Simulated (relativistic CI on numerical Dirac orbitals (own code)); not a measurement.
# Sensitivity of the levels of Np XX to α

Calculated at this level of theory: Dirac-Coulomb-Breit CI, separate exchange-only KLI orbitals for each configuration, derivatives by finite differences, unscaled Slater integrals, QED left out (own radial code, finite nucleus).

CI space (outside the closed core [Kr] 4d10 4f14): 5s2 5p6 5d6, 5s2 5p6 5d5 5f, 5s2 5p6 5d5 6s, 5s2 5p4 5d8, 5s 5p6 5d7, 5s2 5p6 5d4 6s2, 5p6 5d8, 5s 5p6 5d5 6s2. Levels of other configurations are missing.

With x = (α/α₀)² − 1 an excitation energy changes as ω = ω₀ + qx; K = 2q/ω₀ is the relative enhancement. Terms are leading LS components, so labels can repeat.

Lowest level 5s2 5p6 5d6 3F_4.

```tsv
Level	ω₀ (cm⁻¹)	q (cm⁻¹)
5s2 5p6 5d6 3P_2	11945.7	518.1
5s2 5p6 5d6 3P_0	38891.8	10820
5s2 5p6 5d6 5D_3	68931.8	83320
5s2 5p6 5d6 5D_4	75690.6	76240
5s2 5p6 5d6 5D_1	76241.7	83480
5s2 5p6 5d6 3G_5	92322.5	78110
5s2 5p6 5d6 3H_6	94444.1	78450
5s2 5p6 5d6 3F_2	100361.8	79940
5s2 5p6 5d6 3D_3	103529.0	80960
5s2 5p6 5d6 3P_0	120745.6	74520
5s2 5p6 5d6 3D_2	124686.7	91130
5s2 5p6 5d6 3P_1	125292.7	84430
5s2 5p6 5d6 1G_4	127687.8	85410
5s2 5p6 5d6 3F_3	132697.1	79400
5s2 5p6 5d6 5D_2	151112.9	159600
5s2 5p6 5d6 5D_0	156425.5	158400
5s2 5p6 5d6 3H_4	165769.4	160500
5s2 5p6 5d6 3D_3	171116.7	157300
5s2 5p6 5d6 3H_5	174938.9	161900
5s2 5p6 5d6 3G_3	183568.6	163300
5s2 5p6 5d6 1I_6	184354.5	160500
5s2 5p6 5d6 3P_1	188740.3	155700
5s2 5p6 5d6 3F_2	195098.4	160100
```

At this charge energies of transitions that change n are usually good to better than 1 %, and those within a shell (Δn = 0) to a few per cent. Terms inside the open d or f shell come out too wide with unscaled integrals, by 10 to 20 % near the neutral atom and by less at high charge.

(1) Which transition from the lowest level has the largest |K|?

Results:

(1) 5s2 5p6 5d6 5D_3 at 68931.8 cm⁻¹, K = 2.42.
